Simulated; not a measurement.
Results of a calculation; reference values are marked as such.
Excited configurations of Rn II: one electron is placed in a higher orbital outside [Hg] 6p4. The ground configuration is [Hg] 6p5. Level of theory: Dirac Kohn-Sham, PBE, spin-unpolarised, spherical densities, point nucleus; open shells are shared between the two j in proportion to 2j + 1 (a radial shooting solver on a logarithmic mesh with Libxc functionals). Excitation = E - E(ground); binding = E(ion) - E, where the ion is the core of charge +2; n* = 2/sqrt(2 binding) in atomic units, and the quantum defect is n - n*. Eigenvalue and <r> are those of j = l + 1/2.

outer orbital  excitation (eV)  binding (eV)     n*  quantum defect  eigenvalue (eV)  <r> (bohr)
5f                      16.649         4.003  3.687           1.313           -2.444       6.719
6d                      12.829         7.823  2.638           3.362           -5.073       4.126
6f                      17.713         2.940  4.303           1.697           -2.088       11.14
7s                      11.221         9.431  2.402           4.598           -7.199       4.600
7p                      13.902         6.750  2.839           4.161           -4.957       6.093
7d                      16.539         4.114  3.637           3.363           -3.110       9.010
7f                      18.600         2.052  5.150           1.850           -1.572       17.64

The Delta-SCF ionisation energy is 20.652 eV (NIST Atomic Spectra Database: 19.0 eV, theoretical). Self-interaction in the functional shifts the binding energies and quantum defects, so they are the method's values and not measured ones. Spin polarisation and multiplet splitting are left out, so open shells lie too high by an amount that depends on their filling. Sharing an open shell by 2j + 1 raises it above the true ground level by a part of the spin-orbit splitting, which enters the differences from NIST.

Beside tabulated values, note that spin-unpolarised runs miss the spin-polarisation part of the exchange energy of open shells.

Cost: 9 timed runs behind this needed 0.12 to 0.21 s of wall time each (median 0.14 s), on one thread (processor not recorded).
